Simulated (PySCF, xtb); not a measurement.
B(F)(I)(Me) (CH₃BFI), SMILES B(F)(I)C.

Geometry: B3LYP-D3(BJ)/def2-SVP. The def2 effective core potentials stand for the cores of I; spin–orbit coupling is left out.

The numbers are results of IEF-PCM-M06-2X/def2-SVP run with PySCF 2.14.0, not measurements.

The values are the electrostatic part of the solvation free energy, E(continuum) − E(gas) at the gas-phase geometry, in a cavity of scaled van der Waals radii (PySCF's table); cavitation and dispersion terms are not included. In vacuum the orbital gap is 8.76 eV. The dipole moment in vacuum is 1.93 D.

```
solvent           ε  ΔG(elec) (kcal/mol)  dipole (D)  gap (eV)
------------  -----  -------------------  ----------  --------
water         78.36                 -2.1        2.42      9.02
toluene        2.37                 -1.0        2.17      8.88
acetonitrile  35.69                 -2.1        2.41      9.01
```

For comparison, GFN2-xTB/ALPB(water) (xtb, at the GFN2-xTB geometry, all terms of that model) gives -2.2 kcal/mol.
